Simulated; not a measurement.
The numbers below are computed, except where a source is named.
Neutral calcium, 20 electrons, occupied as [Ar] 4s1 4p1 (not the ground configuration).

Code: a radial shooting solver on a logarithmic mesh with Libxc functionals. Model: scalar-relativistic Kohn-Sham, PBEsol, spin-unpolarised, spherical densities, point nucleus.

Energy parts (hartree):
part                       energy
total                  -679.37915
kinetic                 683.89754
electron-nucleus      -1613.55194
Hartree                 285.33801
exchange-correlation    -35.06276

Orbitals (lengths in bohr, moments of r in powers of bohr; <r^-3> diverges for s and p1/2; r(max) is where P^2 peaks):
| orbital | occ. | eigenvalue (hartree) | <r^-3> | <r^4> | r(max) |
|---|---|---|---|---|---|
| 1s | 2 | -144.9926 | - | 0.0001631 | 0.05033 |
| 2s | 2 | -15.25691 | - | 0.04408 | 0.3002 |
| 2p | 6 | -12.34291 | 186.7 | 0.03699 | 0.2467 |
| 3s | 2 | -1.77611 | - | 3.880 | 0.9938 |
| 3p | 6 | -1.07680 | 19.70 | 6.397 | 1.048 |
| 4s | 1 | -0.16193 | - | 510.8 | 3.342 |
| 4p | 1 | -0.07104 | 0.9958 | 1595 | 4.308 |

The highest occupied level is 4p at -1.933 eV. The density falls to 0.001 e/bohr^3 at r = 5.24 bohr.

Run time: the run behind this took 0.11 s on one thread (processor not recorded).
